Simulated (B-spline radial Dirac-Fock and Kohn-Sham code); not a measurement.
Relativistic shifts of the levels of Ds⁴⁰⁺

System: Ds⁴⁰⁺ in the configuration [Xe] 4f14 5d2 (predicted ground configuration).

Both columns are ΔSCF binding energies of the configuration average from a B-spline atomic structure program: non-relativistic Hartree-Fock with a point nucleus, and Dirac-Fock with a finite nucleus and the Coulomb interaction alone, averaged over the two j levels with weights 2j+1.

```tsv
shell	Hartree-Fock (eV)	Dirac-Fock (eV)	shift (eV)	shift (%)
1s	147727.4	184526.2	+36798.81	+24.91
2s	27891.1	38465.1	+10574.03	+37.91
2p	27152.3	30880.9	+3728.56	+13.73
3s	8533.6	11348.5	+2814.87	+32.99
3p	8161.5	9263.5	+1102.04	+13.50
3d	7474.1	7455.7	-18.38	-0.25
4s	3347.3	4196.2	+848.96	+25.36
4p	3162.9	3494.4	+331.52	+10.48
4d	2819.3	2820.0	+0.70	+0.02
4f	2342.6	2268.7	-73.98	-3.16
5s	1676.9	1969.0	+292.06	+17.42
5p	1583.8	1698.4	+114.63	+7.24
5d	1431.3	1434.8	+3.46	+0.24
```

Relativity binds 1s, 2s, 2p, 3s, 3p, 4s, 4p, 4d, 5s, 5p, 5d more strongly, among those listed most of all 2s in relative terms, and 3d, 4f more weakly, because the contracted s and p shells screen the nucleus better.

Values without a named source are computed, but for edge energies of neutral atoms, which are taken from tables.
